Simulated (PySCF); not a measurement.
Geometries of 2 isomers of C2H3AlF3N, from PBE0-D3(BJ)/def2-SVP geometry optimisation, gas phase in PySCF. One conformer each, no zero-point energy, no frequencies.

**Question.** Which isomer lies lower at this level?
A.
```xyz
10
angstrom
Al     0.026   -0.006   -2.366
N      0.034   -0.003   -0.373
C      0.017   -0.007    0.776
C     -0.002   -0.010    2.219
H     -1.042   -0.064    2.573
H      0.464    0.911    2.596
H      0.557   -0.879    2.595
F      1.659   -0.008   -2.685
F     -0.793    1.412   -2.668
F     -0.795   -1.423   -2.662
```
B.
```xyz
10
angstrom
Al     0.033    0.001   -2.412
C      0.039   -0.019   -0.325
N      0.017   -0.019    0.830
C     -0.009   -0.015    2.239
H     -1.052   -0.044    2.584
H      0.474    0.900    2.609
H      0.528   -0.895    2.616
F      1.668    0.000   -2.733
F     -0.784    1.429   -2.683
F     -0.789   -1.415   -2.721
```

**Answer.** A. That is Al(NCMe)F3 (`CC#[N]->[Al]([F])([F])[F]`), 21.8 kcal/mol below the other.

```json
{"SMILES": "CC#[N]->[Al]([F])([F])[F]", "atoms numbered as above": "–", "E (Eh)": "-674.01040", "relative (kcal/mol)": "0.0", "relative (kJ/mol)": "0.0", "dipole (D)": "9.85"}
{"SMILES": "C[N+]#[C-]->[Al]([F])([F])[F]", "atoms numbered as above": "–", "E (Eh)": "-673.97568", "relative (kcal/mol)": "21.8", "relative (kJ/mol)": "91.2", "dipole (D)": "9.43"}
```

Run times: of two timed runs behind this (PBE0-D3(BJ)/def2-SVP geometry optimisation; inputs of 10 atoms), the shorter took 35 s of wall time and the longer 45 s, on one thread of Arm Neoverse V1 or Intel Xeon at 2.7 GHz. The hosts were shared, so the times are rough.
